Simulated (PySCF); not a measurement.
Mean polarisability (bohr³) of eight silicon and germanium compounds: PBE beside CAM-B3LYP, computed with PySCF for isolated molecules in the bases named; differences from unrounded values. The eight are the first of their class met in an unordered collection, after screening for sound electronic states; none was chosen by its value. Each molecule has one DFT geometry for both levels.

```tsv
molecule	basis	CAM-B3LYP	PBE	difference
C4H7NSi, SMILES N1=C[SiH2]C=CC1	def2-TZVP	76.0	79.7	3.7
siletan-3-ol (C3H8OSi), SMILES OC1C[SiH2]C1	def2-TZVP	64.4	[?]	[?]
Si(H)(Me)2(PH2) (C2H9PSi), SMILES C[SiH](C)P	def2-TZVP	78.2	[?]	[?]
CH₉ClN₂Si₂, SMILES N[SiH2][Si@@](N)(C)Cl	def2-TZVP	91.8	97.6	5.8
C3H8OSi, SMILES [C@@H]1(C[C@H]1[SiH3])O	def2-TZVP	64.4	67.5	3.1
C₄H₉FSi, SMILES C/C=C(\F)[SiH2]C	def2-TZVP	76.9	[?]	[?]
Ge(OH)2(SH)2 (GeH4O2S2), SMILES [SH][Ge]([OH])([SH])[OH]	def2-TZVP	71.4	75.0	3.6
C3H8OSi2, SMILES O[Si@@H]1CC=C[SiH2]1	def2-TZVP	88.2	92.7	4.5
```

Question: Fill in the missing entries. (The exact figures need the calculation; the answer reports its results.)

Answer: 
- C₄H₉FSi, SMILES C/C=C(\F)[SiH2]C, PBE: 80.6
- C₄H₉FSi, SMILES C/C=C(\F)[SiH2]C, difference: 3.7
- Si(H)(Me)2(PH2) (C2H9PSi), SMILES C[SiH](C)P, PBE: 81.4
- Si(H)(Me)2(PH2) (C2H9PSi), SMILES C[SiH](C)P, difference: 3.2
- siletan-3-ol (C3H8OSi), SMILES OC1C[SiH2]C1, PBE: 67.9
- siletan-3-ol (C3H8OSi), SMILES OC1C[SiH2]C1, difference: 3.4

PBE lies below CAM-B3LYP in 0 and above it in 8 of the eight; the mean signed difference is 3.9 and the largest 5.8 bohr³.
